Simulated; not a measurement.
The nuclear charge of the uranium ion U2+ is varied continuously with 90 electrons held in [Rn] 5f4. All-electron calculation, scalar-relativistic Kohn-Sham, PBE, spin-unpolarised, spherical densities, finite nucleus; Fermi nuclear charge, rms radius 5.8571 fm. Program: a radial shooting solver on a logarithmic mesh with Libxc functionals. By the Hellmann-Feynman theorem dE/dZ = E(electron-nucleus)/Z, the electronic potential at the nucleus (averaged over a nucleus of fixed radius). The scalar-relativistic energy here is not variational (the density holds large components alone), so the two differ by a part that grows with Z.

[
 {"Z": "91.5", "E (hartree)": "-27573.3622", "E(electron-nucleus)/Z (hartree)": "-761.552", "HOMO": "5f", "e(HOMO) (eV)": "-7.728", "<r> HOMO (bohr)": "1.708"},
 {"Z": "91.75", "E (hartree)": "-27766.6073", "E(electron-nucleus)/Z (hartree)": "-765.043", "HOMO": "5f", "e(HOMO) (eV)": "-10.424", "<r> HOMO (bohr)": "1.614"},
 {"Z": "92", "E (hartree)": "-27960.7530", "E(electron-nucleus)/Z (hartree)": "-768.539", "HOMO": "5f", "e(HOMO) (eV)": "-13.375", "<r> HOMO (bohr)": "1.541"},
 {"Z": "92.25", "E (hartree)": "-28155.8008", "E(electron-nucleus)/Z (hartree)": "-772.041", "HOMO": "5f", "e(HOMO) (eV)": "-16.540", "<r> HOMO (bohr)": "1.481"},
 {"Z": "92.5", "E (hartree)": "-28351.7527", "E(electron-nucleus)/Z (hartree)": "-775.550", "HOMO": "5f", "e(HOMO) (eV)": "-19.890", "<r> HOMO (bohr)": "1.430"},
 {"Z": "92.75", "E (hartree)": "-28548.6110", "E(electron-nucleus)/Z (hartree)": "-779.068", "HOMO": "5f", "e(HOMO) (eV)": "-23.408", "<r> HOMO (bohr)": "1.386"},
 {"Z": "93", "E (hartree)": "-28746.3781", "E(electron-nucleus)/Z (hartree)": "-782.594", "HOMO": "5f", "e(HOMO) (eV)": "-27.079", "<r> HOMO (bohr)": "1.347"}
]

The central difference of E at Z = 92 is -778.387 hartree, to compare with the third column; the second derivative is -14.4 hartree.

Run times: 7 timed runs behind this needed 0.22 to 0.24 s of wall time each (median 0.22 s), on one thread (processor not recorded).
